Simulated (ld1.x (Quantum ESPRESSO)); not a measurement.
Pseudopotential generation for lutetium: ultrasoft, PBEsol, scalar-relativistic.

lutetium, ultrasoft, made with ld1.x (Quantum ESPRESSO) 7.5 (PBEsol, scalar-relativistic). Core [Kr] 4d10 4f14, reference 5s2 5p6 5d1 6s1 6p0 (charge +1). Waves: 5s (bound): rcut 1.60, rcutus 1.85 bohr; 6s (bound): rcut 1.60, rcutus 1.85 bohr; 5p (bound): rcut 0.35, rcutus 0.45 bohr; 6p (bound, empty): rcut 0.35, rcutus 0.45 bohr; 5d (bound): rcut 2.65, rcutus 3.15 bohr; 5d channel at 1.65 Ry: rcut 2.65, rcutus 3.15 bohr. Local part: all-electron potential smoothed inside 2.70 bohr (lloc = -2). Core correction: none. Augmentation charge: built from norm-conserving waves at rcut, not smoothed further.

All-electron outer shells of the reference configuration (PBEsol, scalar-relativistic, ld1.x):

```csv
shell,level (eV),outermost node (bohr),outermost maximum (bohr)
5s,-67.83,0.57,1.04
5p,-38.42,0.61,1.19
4f,-16.38,–,0.47
6s,-10.23,1.41,2.93
5d,-7.90,0.68,1.80
6p,-5.99,1.71,3.81
```

Does the generator finish with these settings?

No. ld1.x (Quantum ESPRESSO) 7.5 stopped with "run_pseudo: Errors in PS-KS equation": the pseudo-atom solver did not find the valence states with the expected number of nodes, which is the usual sign of a ghost state. The 5p radius of 0.35 bohr lies inside the outermost node of the all-electron wave at 0.61 bohr. Before that it printed "Warning: n=2, l=1 expected 0 nodes, found 1".

Timing: the calculation behind this lasted 0.92 s of wall time on one thread (processor not recorded).
